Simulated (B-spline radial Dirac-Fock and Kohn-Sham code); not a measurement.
## Form factor and incoherent scattering function of Ra⁴¹⁺

System: Ra⁴¹⁺ in the configuration [Kr] 4d10 4f1.

Input of the calculation (task.json; shells as n, l, electrons):

```json
{"items": [{
  "Z": 88,
  "q": 41,
  "cfg": [[1, 0, 2], [2, 0, 2], [2, 1, 6], [3, 0, 2], [3, 1, 6], [3, 2, 10], [4, 0, 2], [4, 1, 6], [4, 2, 10], [4, 3, 1]],
  "A": 226,
  "rrms": 5.7211,
  "do": ["scatter"],
  "s": [0.0, 0.09, 0.11, 0.13, 0.16, 0.19, 0.23, 0.28, 0.34, 0.41, 0.49, 0.59, 0.72, 0.87, 1.04, 1.26, 1.52, 1.83, 2.21, 2.67, 3.22, 3.88, 4.68],
  "pz": [0, 0.1, 0.2, 0.3, 0.4, 0.5, 0.6, 0.8, 1.0, 1.2, 1.4, 1.6, 1.8, 2.0, 2.5, 3.0, 4.0, 5.0, 7.0, 10.0, 15.0, 20.0, 30.0, 40.0, 60.0, 100.0],
  "hv_scatter": [2000, 5000, 8047.8, 10000, 17479.3, 30000, 50000, 1000000]
}]}
```

Launch: `python xray_run.py task.json out`

The computed values come from a radial finite-basis atomic code: Dirac-Fock densities. f₀ is the Fourier transform of the spherical electron density, S the Waller-Hartree incoherent function, and s = sin θ/λ. The electron scattering factor follows from the Mott-Bethe formula f_e = 0.023934 Å⁻¹·(Z − f₀)/s².

| s (Å⁻¹) | f₀ | S | f_e (Å) |
| --- | --- | --- | --- |
| 0 | 47.000 | 0.000 | – |
| 0.09 | 46.822 | 0.142 | 121.674 |
| 0.11 | 46.734 | 0.212 | 81.625 |
| 0.13 | 46.629 | 0.295 | 58.590 |
| 0.16 | 46.440 | 0.445 | 38.855 |
| 0.19 | 46.213 | 0.624 | 27.704 |
| 0.23 | 45.854 | 0.906 | 19.068 |
| 0.28 | 45.318 | 1.323 | 13.030 |
| 0.34 | 44.553 | 1.910 | 8.995 |
| 0.41 | 43.507 | 2.698 | 6.335 |
| 0.49 | 42.137 | 3.708 | 4.572 |
| 0.59 | 40.211 | 5.087 | 3.286 |
| 0.72 | 37.463 | 6.985 | 2.333 |
| 0.87 | 34.135 | 9.200 | 1.703 |
| 1.04 | 30.416 | 11.630 | 1.274 |
| 1.26 | 26.053 | 14.564 | 0.934 |
| 1.52 | 21.891 | 17.731 | 0.685 |
| 1.83 | 18.376 | 21.121 | 0.498 |
| 2.21 | 15.626 | 24.679 | 0.355 |
| 2.67 | 13.358 | 28.076 | 0.251 |
| 3.22 | 11.024 | 31.102 | 0.178 |
| 3.88 | 8.545 | 33.823 | 0.126 |
| 4.68 | 6.440 | 36.346 | 0.089 |

f₀ starts at the number of electrons, 47, and has fallen to half at s ≈ 1.42 Å⁻¹. The sum of ⟨r²⟩ over the electrons is 2.996 bohr². For an ion f_e diverges as s goes to zero, because of the net charge.
